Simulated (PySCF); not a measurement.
**Löwdin shares of the frontier orbitals**

Compound: C4H6S2Si.
Cartesian coordinates in Å at the GFN2-xTB level; atoms count from 1:
```xyz
13
C4H6S2Si angstrom
Si     2.660    1.028   -0.085
S      1.428   -0.277    1.114
C     -0.072   -0.330    0.219
C     -1.202   -0.981    0.618
C     -2.259   -0.858   -0.309
C     -1.928   -0.120   -1.397
S     -0.302    0.448   -1.318
H      1.979    2.313   -0.177
H      2.837    0.404   -1.389
H      3.871    1.063    0.715
H     -1.262   -1.524    1.542
H     -3.228   -1.302   -0.165
H     -2.526    0.135   -2.248
```

Theory: TDDFT wB97X-D/def2-SVPD, vertical, gas phase, core orbitals frozen in the response in PySCF.

Kohn–Sham orbitals with the atoms that hold most of them (Löwdin shares over 4%, at most four atoms; ? is withheld):

```tsv
orbital	ε (eV)	atoms
HOMO-3	-10.75	S2 55%, Si1 15%, C3 9%, S7 8%
HOMO-2	-10.38	S2 35%, C3 19%, C6 14%, C5 8%
HOMO-1	-9.25	?
HOMO	?	S2 34%, C6 17%, C3 16%, C4 12%
LUMO	1.10	?
LUMO+1	1.17	Si1 27%, S7 23%, S2 15%, H9 8%
LUMO+2	1.83	Si1 27%, S2 26%, S7 16%, H8 7%
```

(1) Which atoms hold the HOMO-1, and with what shares?

(2) Which atoms hold the LUMO, and with what shares?

(3) What is the HOMO energy, and the HOMO–LUMO gap?

Answers

(1) S7 (bonded to 2 C) 44%; C5 (bonded to 2 C and H) 18%; C4 (bonded to 2 C and H) 17%; C6 (bonded to C, S and H) 8%. By element: carbon 44% or more, sulfur 44% or more.

(2) S7 (bonded to 2 C) 20%; C3 (bonded to C and 2 S) 20%; C6 (bonded to C, S and H) 18%; C5 (bonded to 2 C and H) 12%. By element: carbon 50% or more, sulfur 20% or more.

(3) ε(HOMO) = -7.87 eV; the gap is 8.97 eV (0.3296 hartree).

Q: The HOMO–LUMO gap is 8.97 eV. Where does the response calculation put the lowest singlet, and from which orbitals?

A: S1 is at 4.79 eV (f = 0.0021), 4.18 eV below the gap, made of HOMO→LUMO+1 (77%). Its leading pair isn't HOMO and LUMO; the energies of that pair differ by 9.04 eV. 

Q: One configuration dominates each of S1 and S2. Which, and how do the shares of the two leading atoms of either orbital change from the occupied to the empty one?

A: 
- S1 (4.79 eV, f 0.0021), HOMO→LUMO+1 (77%): S2 34% → 15%, C6 17% → at most 9%, Si1 at most 13% → 27%, S7 at most 13% → 23%
- S2 (5.01 eV, f 0.206), HOMO→LUMO (88%): S2 34% → at most 12%, C6 17% → 18%, S7 at most 13% → 20%, C3 16% → 20%

Löwdin shares depend on the basis, the more so with diffuse functions.

On Arm Neoverse V1, one thread, no GPU, shared host, this took 40 s.

One conformer stands for the species.
